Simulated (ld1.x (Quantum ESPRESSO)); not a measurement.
Transferability test, PAW potential for protactinium (Pa)

```json
{
  "Element": "protactinium (Pa)",
  "Generator": "ld1.x (Quantum ESPRESSO) 7.5",
  "Type": "PAW",
  "Functional": "LDA (PZ)",
  "Relativity": "fully relativistic",
  "Frozen core": "[Xe] 4f14",
  "Valence charge": "23",
  "Reference configuration": "5d10 5f2 6s2 6p6 6d1 7s1 7p1",
  "Partial waves": "6s (bound): rcut 1.90, rcutus 2.10 bohr; 7s (bound): rcut 1.90, rcutus 2.10 bohr; 6p (bound): rcut 2.50, rcutus 3.30 bohr; 7p (bound): rcut 2.50, rcutus 3.30 bohr; 5d (bound): rcut 1.20, rcutus 1.30 bohr; 6d (bound): rcut 1.20, rcutus 1.30 bohr; 5f (bound): rcut 1.55, rcutus 1.80 bohr; 5f channel at 0.5 Ry: rcut 1.55, rcutus 1.80 bohr",
  "Local potential": "all-electron potential smoothed inside 1.50 bohr (lloc = -1)",
  "Core correction": "a·sin(br)/r model core, default radius (ld1.x builds one for every PAW set, though the input has nlcc=.false.)",
  "Augmentation charge": "BESSEL, radius 1.30 bohr"
}
```

Open shells are filled in proportion to 2j + 1 (rel_dist='average').

Energies are relative to the spin-unpolarised reference configuration 5d10 5f2 6s2 6p6 6d1 7s1 7p1; without spin polarisation the order of configurations can differ from experiment.

| valence configuration | charge | ΔE all-electron (eV) | error AE − PS (meV) |
| --- | --- | --- | --- |
| 5d10 5f2 6s2 6p6 6d1 7s2 7p0 | 0 | -3.115 | +44 |
| 5d10 5f2 6s2 6p6 6d1 7s1 7p0 | +1 | 3.695 | +41 |
| 5d10 5f2 6s2 6p6 6d1 7s0 7p0 | +2 | 15.807 | +36 |
| 5d10 5f1 6s2 6p6 6d2 7s2 7p0 | 0 | -2.261 | -168 |
| 5d10 5f1 6s2 6p6 6d2 7s1 7p0 | +1 | 4.984 | -178 |
| 5d10 5f2 6s2 6p6 6d0 7s0 7p0 | +3 | 33.872 | -21 |

(1) What are ΔE and the potential's error for 5d10 5f3 6s2 6p6 6d0 7s1 7p0?

The ghost test of this file was not conclusive.

## Answers

(1) ΔE = 4.203 eV all-electron; the error (AE − PS) is -235 meV.

Time and hardware: the run behind this took 6.3 s (wall time) on one thread (processor not recorded).
